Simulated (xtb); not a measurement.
C3H7O, SMILES CC(C)=[OH+], charge +1. All values are semi-empirical tight-binding results from xtb (GFN2-xTB unless named), good for trends rather than for accurate numbers. Coordinates come from a GFN2-xTB optimisation. The isomer is the one that the SMILES or the coordinates give; other isomers of the formula were not compared.

Optimised geometry:

Bonds (Å): C1–C2 1.460, C1–H5 1.088, C1–H6 1.096, C1–H7 1.089, C2–C3 1.460, C2–O4 1.269, C3–H8 1.090, C3–H9 1.097, C3–H10 1.090, O4–H11 0.979. Angles (°): C2–C1–H5 112.2, C2–C1–H6 108.2, C2–C1–H7 111.5, H5–C1–H6 106.1, H5–C1–H7 111.6, H6–C1–H7 106.7, C1–C2–C3 120.7, C1–C2–O4 116.8, C3–C2–O4 122.5, C2–C3–H8 113.3, C2–C3–H9 108.3, C2–C3–H10 111.7, H8–C3–H9 107.5, H8–C3–H10 110.4, H9–C3–H10 105.2, C2–O4–H11 117.9.
Charge +1, spin multiplicity 1.

orbital gap: 4.27 eV
zero-point energy: 57.9 kcal/mol
G − E(el) at 298.15 K (modified RRHO): 40.4 kcal/mol
static polarisability (D4 model): 39.6 bohr³
solvation energy, GFN2-xTB/ALPB(water): -64.6 kcal/mol
solvation energy, GFN2-xTB/ALPB(ch2cl2): -51.6 kcal/mol

Computed IR lines (harmonic; lines under 4 % of the strongest left out, lines within 3 cm⁻¹ merged):
ν (cm⁻¹): 467 (w), 693 (m), 866 (w), 958 (w), 1009 (m), 1076 (m), 1322 (s), 1333 (s), 1337 (m), 1363 (m), 1374 (w), 1412 (m), 1434 (m), 1519 (vs), 2943 (m), 3030 (w), 3037 (w), 3294 (m) (against the strongest line: vs over 80 %, s over 45 %, m over 15 %, w over 4 %, vw less)

Computed atomic charges and the Wiberg bond orders between heavy atoms:
charges (e) C1 -0.16, C2 0.26, C3 -0.17, O4 -0.20, H5 0.14, H6 0.17, H7 0.14, H8 0.12, H9 0.17, H10 0.15, H11 0.38. Bond orders C1–C2 1.12, C2–C3 1.12, C2–O4 1.46.
